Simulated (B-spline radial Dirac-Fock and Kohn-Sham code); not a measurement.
Es⁴⁺: scattering cross sections and density moments

System: Es⁴⁺ in the configuration [Rn] 5f9.

The run's input, task.json:

```json
{"items": [{
  "Z": 99,
  "q": 4,
  "cfg": [[1, 0, 2], [2, 0, 2], [2, 1, 6], [3, 0, 2], [3, 1, 6], [3, 2, 10], [4, 0, 2], [4, 1, 6], [4, 2, 10], [4, 3, 14], [5, 0, 2], [5, 1, 6], [5, 2, 10], [5, 3, 9], [6, 0, 2], [6, 1, 6]],
  "A": 252,
  "rrms": 5.8505,
  "do": ["scatter"],
  "s": [0.0, 0.05, 0.1, 0.15, 0.2, 0.25, 0.3, 0.35, 0.4, 0.45, 0.5, 0.6, 0.7, 0.8, 0.9, 1.0, 1.1, 1.2, 1.4, 1.6, 1.8, 2.0, 2.5, 3.0, 3.5, 4.0, 5.0, 6.0],
  "pz": [0, 0.1, 0.2, 0.3, 0.4, 0.5, 0.6, 0.8, 1.0, 1.2, 1.4, 1.6, 1.8, 2.0, 2.5, 3.0, 4.0, 5.0, 7.0, 10.0, 15.0, 20.0, 30.0, 40.0, 60.0, 100.0],
  "hv_scatter": [1000, 2000, 10000, 20000, 30000, 50000, 200000, 500000]
}]}
```

Run with: `python xray_run.py task.json out`

Model: relativistic Hartree-Fock (Dirac-Fock) wave functions, averaged over the configuration. Program: a radial finite-basis atomic code.

| Property | Result |
| --- | --- |
| Sum of ⟨r⟩ | 46.37 bohr |
| Sum of ⟨r²⟩ | 44.82 bohr² |
| Sum of ⟨1/r⟩ | 900.74 per bohr |
| Langevin diamagnetic susceptibility | -35.5 × 10⁻⁶ cm³/mol |
| Lamb shielding (α²/3)Σ⟨1/r⟩ | 15990 ppm |

Coherent scattering is the Thomson cross section weighted by f₀², without anomalous dispersion; incoherent scattering is Klein-Nishina weighted by S. The Lamb formula is the non-relativistic shielding expression. Electron correlation is left out.

| hν (keV) | coherent (b) | incoherent (b) | incoherent per electron (b) |
| --- | --- | --- | --- |
| 1 | 5872 | 0.7147 | 0.00752 |
| 2 | 5522 | 2.421 | 0.0255 |
| 10 | 2543 | 15.60 | 0.164 |
| 20 | 1268 | 25.14 | 0.265 |
| 30 | 752.9 | 30.31 | 0.319 |
| 50 | 366.5 | 35.60 | 0.375 |
| 200 | 36.82 | 35.04 | 0.369 |
| 500 | 6.929 | 26.57 | 0.280 |

Incoherent scattering overtakes coherent scattering between 200 and 500 keV.

Values without a named source are computed, but for edge energies of neutral atoms, which are taken from tables.
